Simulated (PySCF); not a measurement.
The vertical singlet excitations below were computed for one of the candidates. Computed with PySCF, TDDFT CAM-B3LYP/def2-SVPD, vertical, gas phase, core orbitals frozen in the response. Geometries: PBE0-D3(BJ)/def2-SVP, one conformer each. Atoms past krypton carry core potentials; spin–orbit coupling is left out.

```json
{"state": "S1", "E (eV)": "7.33", "f": "0.0020"}
{"state": "S2", "E (eV)": "7.39", "f": "0.0003"}
{"state": "S3", "E (eV)": "7.91", "f": "0.0079"}
{"state": "S4", "E (eV)": "8.10", "f": "0.032"}
{"state": "S5", "E (eV)": "8.23", "f": "0.046"}
{"state": "S6", "E (eV)": "8.43", "f": "0.015"}
```

Question: Which candidate is it?
A. `C([SiH]([SiH3])[SiH3])(F)(F)F`
B. `Cl[C](Cl)(Cl)[GeH3]`
C. `[CH3][Sn]([SiH3])([SiH3])[SiH3]`
D. `[SiH3][C@H]1C[C@H](Cl)C1`

Answer: D. Its S1, at 7.33 eV, is the highest among the candidates; the nearest of the others has S1 at 6.71 eV. S1 is HOMO→LUMO+1 (35%), HOMO→LUMO (27%), HOMO→LUMO+5 (16%). Löwdin shares by element: HOMO chlorine 56%, carbon 25% or more (atoms not listed hold the other 19%); LUMO silicon 30%, hydrogen 8% or more, chlorine 8%, carbon 7% or more (atoms not listed hold the other 47%). At the same level the other candidates give, for their lowest levels:
- `[CH3][Sn]([SiH3])([SiH3])[SiH3]`: 6.21 eV (f 0.042); 6.22 eV (f 0.038); 6.26 eV (f 0.005); 6.58 eV (f 0.012); 6.63 eV (f 0.007); T1 5.49 eV; HOMO -8.60, LUMO 0.49 eV
- `Cl[C](Cl)(Cl)[GeH3]`: 6.18 eV (f 0.016); 6.49 eV (f 0.000); 6.76 eV (f 0.000 summed over 2 states); 7.35 eV (f 0.068 summed over 2 states); 7.51 eV (f 0.050 summed over 2 states); T1 5.61 eV; HOMO -9.82, LUMO 0.01 eV
- `FC(F)(F)[SiH]([SiH3])[SiH3]`: 6.71 eV (f 0.048); 7.07 eV (f 0.150); 7.56 eV (f 0.017); 7.67 eV (f 0.038); 7.72 eV (f 0.065); T1 5.93 eV; HOMO -9.67, LUMO 0.37 eV
Triplets come from the Tamm–Dancoff approximation.

Cost: 4 timed runs behind this (TDDFT CAM-B3LYP/def2-SVPD; inputs of 8 to 17 atoms) took 95 s to 3.6 min of wall time each, on one thread of AMD EPYC or Arm Neoverse N1 (where recorded). Some hosts were shared, so the times are rough.
